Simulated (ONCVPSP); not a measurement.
**Hf (Z = 72) ONCV: all-electron and pseudo phase curves**

ONCVPSP 4.0.1 input, shortened (lines: element, Z, core and valence counts, functional; n l f; lmax; l rc ep ncon nbas qcut; lloc lpopt rc5 dvloc0; l nproj debl; icmod fcfact rcfact), PBE, scalar-relativistic:

```
  Hf 72.00   10    5        4      upf
    1    0    2.00
    2    0    2.00
    2    1    6.00
    3    0    2.00
    3    1    6.00
    3    2   10.00
    4    0    2.00
    4    1    6.00
    4    2   10.00
    4    3   14.00
    5    0    2.00
    5    1    6.00
    5    2    2.00
    6    0    1.00
    6    1    1.00
    2
    0    2.15    0.00    5    9    4.90
    1    2.35    0.00    3    7    6.20
    2    2.90    0.00    4    9    6.10
    4    5    1.90   -1.00
    0    3    3.90
    1    3    1.50
    2    2    3.90
    2    0.35    1.15
```

The phase is arctan(r·R′/R) of the radial function R(r), unwrapped; energies in Ha, scanned from -4 to 5 Ha. A pole is an energy at which the radial function vanishes at the test radius. The pseudo phase is shifted by a multiple of π to meet the all-electron one at the reference energy, and phase errors are pseudo minus all-electron; the curves can meet again beyond the range given. Levels narrower than the energy grid can be missing from the lists of poles.

```csv
channel,radius (bohr),reference energy (Ha),"poles, all-electron","poles, pseudo",unbroken range about the reference energy with phases within 0.05 rad,phase error 1 Ha above the reference energy (rad)
s,2.18,-0.22,"-2.42, 2.87","-2.42, 2.87",the whole range,+0.000
p,2.39,-0.08,"-1.22, 2.98","-1.22, 2.98",the whole range,+0.000
d,2.94,-0.14,"0.11, 2.59","0.11, 2.60",the whole range,+0.030
```

Phases in the d channel:

```json
{"E (Ha)": "-3.98", "all-electron": "1.432", "pseudo": "1.432"}
{"E (Ha)": "-3.50", "all-electron": "1.421", "pseudo": "1.421"}
{"E (Ha)": "-3.02", "all-electron": "1.407", "pseudo": "1.407"}
{"E (Ha)": "-2.54", "all-electron": "1.389", "pseudo": "1.389"}
{"E (Ha)": "-2.06", "all-electron": "1.363", "pseudo": "1.363"}
{"E (Ha)": "-1.58", "all-electron": "1.323", "pseudo": "1.323"}
{"E (Ha)": "-1.10", "all-electron": "1.247", "pseudo": "1.247"}
{"E (Ha)": "-0.62", "all-electron": "1.006", "pseudo": "1.006"}
{"E (Ha)": "-0.14", "all-electron": "-1.145", "pseudo": "-1.145"}
{"E (Ha)": "0.34", "all-electron": "-1.753", "pseudo": "-1.751"}
{"E (Ha)": "0.82", "all-electron": "-2.422", "pseudo": "-2.398"}
{"E (Ha)": "1.30", "all-electron": "-4.234", "pseudo": "-4.220"}
{"E (Ha)": "1.78", "all-electron": "-4.553", "pseudo": "-4.550"}
{"E (Ha)": "2.26", "all-electron": "-4.662", "pseudo": "-4.661"}
{"E (Ha)": "2.74", "all-electron": "-4.733", "pseudo": "-4.732"}
{"E (Ha)": "3.22", "all-electron": "-4.805", "pseudo": "-4.805"}
{"E (Ha)": "3.70", "all-electron": "-4.934", "pseudo": "-4.934"}
{"E (Ha)": "4.18", "all-electron": "-5.635", "pseudo": "-5.633"}
{"E (Ha)": "4.66", "all-electron": "-7.482", "pseudo": "-7.486"}
```

The ONCVPSP run behind this needed 9.5 s of wall time on one thread (processor not recorded).
